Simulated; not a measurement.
Mulliken charges of CH$_{3}$NOSn (`O=C=[N][SnH3]`) from ωB97M-V/def2-TZVPP (PBE0-D4/def2-TZVP geometry).

```tsv
atom	x (Å)	y (Å)	z (Å)	charge (e)
O1	1.329	-2.319	1.471	-0.266
C2	0.579	-1.554	1.004	0.296
N3	-0.244	-0.806	0.554	-0.470
Sn4	-0.370	0.866	-0.576	0.648
H5	-1.625	0.549	-1.675	-0.070
H6	-0.748	2.118	0.509	-0.070
H7	1.140	1.077	-1.332	-0.068
```

By hand: the dipole of these point charges (1 e Å = 4.8032 D).

Σ q r = (-0.219, 0.837, -0.556) e Å, of length 1.028 e Å = 4.94 D.

How does the dipole of the full density compare? (An estimate is asked.)

The program gave: (-0.182, 0.604, -0.399) e Å, 3.59 D; the point charges give 1.38 times that, at 2° from its direction.

Point charges leave out the atoms' own dipoles, such as those of lone pairs, and Mulliken's split depends on the basis, so the two needn't agree.

Wall times of runs on this molecule (7 atoms): PBE0-D4/def2-TZVPP single point, 1.3 s; PBE0-D4/def2-TZVP vibrational analysis, 49 s. They ran on 4 threads of Arm Neoverse V2. The hosts were shared with other jobs. The program was a development build.
